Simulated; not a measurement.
System: sulfur atom, S, net charge 0, triplet state.

Property: singlet-triplet gap (E(singlet) - E(triplet); the singlet is one closed-shell determinant, which may describe it poorly; each state is the SCF solution reached for its spin; for the singlet the Hartree-Fock reference is unstable and T1 is 0.012), in kJ/mol. Valence correlation only, unless marked. UHF or UKS for open shells. Spin-orbit coupling is left out. No relativistic terms. Basis-set limits of correlation are two-point, X^-3; Hartree-Fock from the larger set.

```
level                                         program  singlet-triplet gap (kJ/mol)
--------------------------------------------  -------  ----------------------------
r2SCAN/def2-TZVPD                             unnamed                         197.0
PBE0/def2-TZVPD                               unnamed                           [?]
CCSD/aug-cc-pVDZ                              unnamed                         148.1
CCSD(T)/CBS(aug-cc-pV(T+d)Z,aug-cc-pV(Q+d)Z)  unnamed                         123.8
```

Some entries are withheld; supply them.


- PBE0/def2-TZVPD, singlet-triplet gap (kJ/mol): 179.4

The program is a code for electronic structure.
